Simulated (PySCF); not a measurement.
## Computed vibrations of NoH2

NoH2 (singlet). PySCF 2.14.0, RKS PBE0, No Stuttgart RSC 1997 with ECP60, H def2-SVP; non-relativistic Hamiltonian with scalar-relativistic core potentials where named; density fitting; no spin-orbit coupling. Central differences of gradients.

```xyz
3

No    0.0000    0.0000   -0.0089
H     1.6661    0.0000    1.1426
H    -1.6661    0.0000    1.1426
```

Run from Python with OMP_NUM_THREADS=2. Where DIIS fails, smearing, a level shift and second-order steps follow.
It took 21 s on 2 threads of Intel(R) Xeon(R) Platinum 8488C (Sapphire Rapids), on a shared host.

Q: What are the harmonic wavenumbers and infrared intensities?

A: Modes are labelled in C2v; negative numbers are unstable modes, those under 60 cm⁻¹ near the noise; a finer grid moves soft modes by up to 10 cm⁻¹.
```
cm⁻¹  km/mol  symmetry
 534   122.0        a1
1314   651.7        b2
1348   186.9        a1
```

Q: Is this a minimum?

A: Yes. Ideal gas at 298.15 K and 1 bar: S = 243.6 J/(mol K), Cp = 39.3 J/(mol K), H − H(0 K) = 10.5 kJ/mol (rigid rotor, harmonic modes, spin degeneracy alone).
